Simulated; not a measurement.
The numbers below are computed, except where a source is named.
The lawrencium ion Lr5+, configuration [Rn] 5f12.

Code: a radial shooting solver on a logarithmic mesh with Libxc functionals. Model: Dirac Kohn-Sham, LDA (Slater exchange, Perdew-Wang correlation), spin-unpolarised, spherical densities, point nucleus; open shells fill j = l - 1/2 first.

Energy parts (eV):
| part | energy |
|---|---|
| total | -1027545.32 |
| kinetic | 1366061.03 |
| electron-nucleus | -2747985.61 |
| Hartree | 370012.60 |
| exchange-correlation | -15633.34 |

Orbitals (lengths in bohr, moments of r in powers of bohr; <r^-3> diverges for s and p1/2; r(max) is where P^2 peaks; r(90%) holds 90 % of the orbital's charge):
orbital  occ.  eigenvalue (eV)    r(max)  r(90%)  <r^-3>      <r^2>  small-component weight
1s1/2       2        -153801.3  0.006456  0.0214       -  0.0001858                1.68e-01
2s1/2       2        -30097.92   0.04034  0.0751       -   0.002686                4.05e-02
2p1/2       2        -29107.72   0.02770  0.0643       -   0.001799                4.06e-02
2p3/2       4        -22268.84   0.03821  0.0801   53660   0.002954                3.25e-02
3s1/2       2        -7905.641    0.1149   0.183       -    0.01754                1.41e-02
3p1/2       2        -7459.730    0.1056   0.175       -    0.01557                1.41e-02
3p3/2       4        -5837.707    0.1262   0.204   14000    0.02158                1.16e-02
3d3/2       4        -5172.077   0.09607   0.181    2521    0.01595                1.15e-02
3d5/2       6        -4868.761    0.1013   0.189    1800    0.01751                1.10e-02
4s1/2       2        -2187.152    0.2546   0.380       -    0.07963                5.34e-03
4p1/2       2        -1980.831    0.2498   0.380       -    0.07836                5.24e-03
4p3/2       4        -1534.339    0.2884   0.436    3929     0.1037                4.29e-03
4d3/2       4        -1219.582    0.2747   0.436   681.0     0.1001                4.08e-03
4d5/2       6        -1142.016    0.2852   0.451   470.5     0.1077                3.87e-03
4f5/2       6        -726.9246    0.2362   0.440   123.9    0.09574                3.53e-03
4f7/2       8        -704.9899    0.2407   0.447   114.0    0.09916                3.44e-03
5s1/2       2        -561.9921    0.5143   0.753       -     0.3195                1.91e-03
5p1/2       2        -475.4972    0.5235   0.780       -     0.3386                1.80e-03
5p3/2       4        -355.7800    0.5994   0.897    1046     0.4481                1.43e-03
5d3/2       4        -231.8808    0.6298   0.990   157.9     0.5304                1.21e-03
5d5/2       6        -214.2993    0.6530    1.03   106.8     0.5735                1.13e-03
6s1/2       2        -130.9023     1.059    1.62       -      1.456                4.97e-04
6p1/2       2        -103.3983     1.134    1.78       -      1.735                4.16e-04
6p3/2       4         -81.9372     1.331    2.09   179.5      2.397                3.02e-04
5f5/2       6         -75.1825    0.7476    1.42   17.30     0.9951                6.91e-04
5f7/2       6         -72.2516    0.7628    1.46   15.52      1.047                6.61e-04

The highest occupied level is 5f7/2 at -72.252 eV. For comparison, the ionisation energy in NIST's Atomic Spectra Database is 80 eV (theoretical). In exact Kohn-Sham theory the highest level is minus the ionisation energy, but local and semilocal functionals leave it too shallow, through self-interaction and a potential that decays too fast; potentials with the right tail come closer. Summed over all electrons, <r^2> = 40.38 bohr^2, which gives a Langevin (diamagnetic) susceptibility term of -32 x 10^-6 cm^3/mol.

Beside tabulated values, note that spin-unpolarised runs miss the spin-polarisation part of the exchange energy of open shells.

Timing: the calculation behind this took 0.27 s on one thread (processor not recorded).
